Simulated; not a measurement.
Reaction (formal exchange of groups at a C–N bond): `C[N]=[V]([NH2])([NH2])[NH2]` + `C[BH][GeH3]` → `CC[BH][GeH3]` + `[NH]=[V]([NH2])([NH2])[NH2]`

Program: an electronic-structure code. Geometries: PBE0-D4/def2-TZVP. ΔE: electronic, gas phase. CBS: MP2 limit from def2 TZ/QZ plus the TZ coupled-cluster correction, frozen cores. For Ge, V outer-core shells are correlated without core-valence functions, which leaves a few kJ/mol of doubt a bond. Scalar relativity is left out up to krypton. Each species was taken in one conformer, which may not be the lowest.

| species | CCSD(T)/CBS(def2) energy (Eh) |
| --- | --- |
| `C[N]=[V]([NH2])([NH2])[NH2]` | -1205.80456 |
| `C[BH][GeH3]` | -2143.14307 |
| `CC[BH][GeH3]` | -2182.40126 |
| `[NH]=[V]([NH2])([NH2])[NH2]` | -1166.54466 |

(1) Work out ΔE.

Largest T1 diagnostic among the species: 0.032, so the coupled-cluster value is less sure than usual.

Answers

(1) ΔE = (-2182.40126) + (-1166.54466) − (-1205.80456) − (-2143.14307) = 0.00171 Eh = +1.1 kcal/mol.

Wall times of runs on species here: PBE0-D4/def2-TZVP vibrational analysis (3 runs), 2.3 to 3.1 min each. They ran on 2 to 4 threads of AMD EPYC 7R13 (where recorded), plus one NVIDIA H100 GPU for 2 of the runs. Some shared hosts and GPUs; development build.
